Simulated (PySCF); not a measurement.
## Es (einsteinium, neutral) across methods

[Rn] 5f11 6d1 7s1, one real determinant (an excited configuration). Computed with PySCF 2.14 in cc-pVDZ-X2C (9s8p6d4f1g, 100 functions), with scalar relativity by spin-free X2C-1e.

```json
{"method": "LDA", "E (hartree)": "-33809.79", "mean ε 7s α (eV)": "-4.330", "mean ε 5f β (eV)": "-2.996", "mean ε 6d α (eV)": "-0.958", "Σ⟨r²⟩ (bohr²)": "86.96", "⟨S²⟩": "8.750"}
{"method": "UHF", "E (hartree)": "-33818.42533", "mean ε 7s α (eV)": "-5.702", "mean ε 5f β (eV)": "-9.741", "mean ε 6d α (eV)": "-3.146", "Σ⟨r²⟩ (bohr²)": "89.49", "⟨S²⟩": "8.754"}
{"method": "r2SCAN", "E (hartree)": "-33827.97", "mean ε 7s α (eV)": "-4.171", "mean ε 5f β (eV)": "-3.029", "mean ε 6d α (eV)": "-1.133", "Σ⟨r²⟩ (bohr²)": "87.22", "⟨S²⟩": "8.752"}
{"method": "PBE", "E (hartree)": "-33829.37", "mean ε 7s α (eV)": "-4.128", "mean ε 5f β (eV)": "-2.943", "mean ε 6d α (eV)": "-0.952", "Σ⟨r²⟩ (bohr²)": "87.61", "⟨S²⟩": "8.750"}
```

Estimate the same row for PBE0.

E (hartree) = -33828.20; mean ε 7s α (eV) = -4.618; mean ε 5f β (eV) = -4.819; mean ε 6d α (eV) = -1.601; Σ⟨r²⟩ (bohr²) = 87.44; ⟨S²⟩ = 8.751.

⟨L²⟩ = 40.00 against 72 for a pure L term, so this real determinant mixes terms. Spin-orbit coupling, absent here, splits the open shell strongly.
